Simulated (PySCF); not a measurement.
ZrCp(NH2)3, C₅H₁₁N₃Zr (singlet state).
Geometry (PBE0-D3(BJ)/def2-SVP, Å), atoms numbered from 1 in this order:
```xyz
20
C5H11N3Zr angstrom
Zr    -0.002    0.008   -0.668
C     -1.223   -0.001    1.580
C     -0.389    1.147    1.583
C      0.955    0.711    1.597
C      0.955   -0.706    1.586
C     -0.392   -1.144    1.587
H     -2.312    0.001    1.567
H     -0.731    2.182    1.585
H      1.839    1.348    1.598
H      1.836   -1.349    1.586
H     -0.726   -2.181    1.583
N      1.866    0.067   -1.508
H      2.084    0.678   -2.292
H      2.731   -0.367   -1.195
N     -0.977    1.588   -1.532
H     -1.079    2.551   -1.223
H     -1.587    1.450   -2.336
N     -0.877   -1.642   -1.509
H     -0.459   -2.111   -2.310
H     -1.651   -2.213   -1.178
```

Level of theory: PBE0-D3(BJ)/def2-SVP geometry optimisation, gas phase, def2 core potentials past Kr in PySCF 2.14.0.

Which atoms are bound to Zr1, and at what distances?

8 atoms: N15 2.048 Å, N12 2.049 Å, N18 2.049 Å, C5 2.551 Å, C3 2.552 Å, C4 2.558 Å, C2 2.558 Å, C6 2.562 Å. The nearest atom not counted as bound is H17, at 2.72 Å (others tie with it).

List the angles at Zr1, the widest 15.

| angle | degrees | distance of the outer atoms (Å) |
| --- | --- | --- |
| C2–Zr1–N12 | 142.7 | 4.37 |
| C5–Zr1–N15 | 140.1 | 4.33 |
| C4–Zr1–N18 | 138.1 | 4.31 |
| C3–Zr1–N18 | 131.0 | 4.19 |
| C6–Zr1–N15 | 130.2 | 4.19 |
| C6–Zr1–N12 | 120.8 | 4.02 |
| C3–Zr1–N12 | 119.2 | 3.98 |
| C4–Zr1–N15 | 109.9 | 3.78 |
| C5–Zr1–N18 | 107.3 | 3.72 |
| N15–Zr1–N18 | 104.2 | 3.23 |
| N12–Zr1–N18 | 104.1 | 3.23 |
| N12–Zr1–N15 | 103.8 | 3.22 |
| C2–Zr1–N18 | 98.8 | 3.51 |
| C2–Zr1–N15 | 98.4 | 3.50 |
| C5–Zr1–N12 | 91.6 | 3.32 |

Describe the arrangement about Zr1 in numbers.

Angles from 32.0° to 142.7°. Some of the bound atoms are bonded to each other.

What are the other bond lengths?

C2–C3 and 4 like bonds 1.416 Å. (A selection.)

Give some angles away from the centre.

Zr1–C2–C3 73.6°, C3–C2–C6 108.0°.

Charge 0, singlet. Not checked by PBE0-D3(BJ)/def2-SVP frequencies.

Time and hardware: the PBE0-D3(BJ)/def2-SVP geometry optimisation behind this (20 atoms in its input) took 5.9 min (wall time) on one thread of Arm Neoverse V1, with a peak memory of 0.95 GiB. The host was shared with other jobs.
